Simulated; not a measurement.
Program: an electronic-structure code.

The input (input.yaml):

```yaml
crystal:
  periodic: [false, false, false]
  atoms:
    - { symbol: C, position_ang: [1.009704, 0.88019, 0.896597] }
    - { symbol: C, position_ang: [0.242332, 0.210985, 0.206762] }
    - { symbol: Zn, position_ang: [-0.920514, -0.802605, -0.822445] }
    - { symbol: F, position_ang: [-2.01767, -1.758521, -1.784582] }
    - { symbol: H, position_ang: [1.686148, 1.469951, 1.503668] }
basis:
  gaussian: { orbitals: def2-SVP }
hamiltonian:
  xc: pbe
  dispersion: d4
md:
  timestep: 0.5
  n_steps: 25
  ensemble: npt_langevin
  temperature: 50.0
  initial_velocities: maxwell_boltzmann
  seed: 915590
  friction: 0.001
  pressure: 1.0
```

Command:

```bash
$ dft run input.yaml --threads 1 --pin off --max-ram 2048MiB --backend cpu --events-out ev --progress --plain --runs-dir out
```

Question: What does the program answer?

Answer: The input was rejected before any iteration.

```
Error: invalid value for `basis.gaussian`: such a run doesn't read md.pressure; remove what it names
```

Cost: the PBE-D4/def2-SVP dynamics run behind this (5 atoms in its input) lasted 0.03 s of wall time on one thread of Arm Neoverse V2. The host was shared, so the time is rough. The program was a development build.
